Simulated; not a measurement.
Charge is removed step by step from the 2p down level of the rhodium ion Rh+, starting from [He] 2s2 2p(up 3, down 3) 3s2 3p6 3d10 4s2 4p6 4d8. Level of theory: scalar-relativistic Kohn-Sham, SCAN, spin-polarised, spherical densities, finite nucleus; open shells are filled with parallel spins first (spin-orbit coupling, left out, can overturn this in heavy ions); meta-GGA in the generalised Kohn-Sham scheme; Fermi nuclear charge, rms radius 4.4945 fm (a radial shooting solver on a logarithmic mesh with Libxc functionals). At the starting occupation the eigenvalue is -3016.3 eV. Estimate the energy to remove one whole electron from this level, the eigenvalue at the end, and how far E(n) bends from a straight line.

Answer. Delta-SCF 3068.5 eV; final eigenvalue -3125.7 eV; the deviation from the straight line is -13.722 eV at 0.5 electron removed, the largest on the grid computed. Slater's transition state (half an electron removed) gives 3071.0 eV. Integrating minus the eigenvalue over the occupation (Janak's theorem) gives 3071.0 eV. In this scalar-relativistic scheme the density is built from large components alone, so the theorem holds only approximately. The mean slope of the eigenvalue, de/dn, is 109 eV per electron.

Cost: 9 timed runs behind this took 0.18 to 0.21 s of wall time each (median 0.19 s), on one thread (processor not recorded).
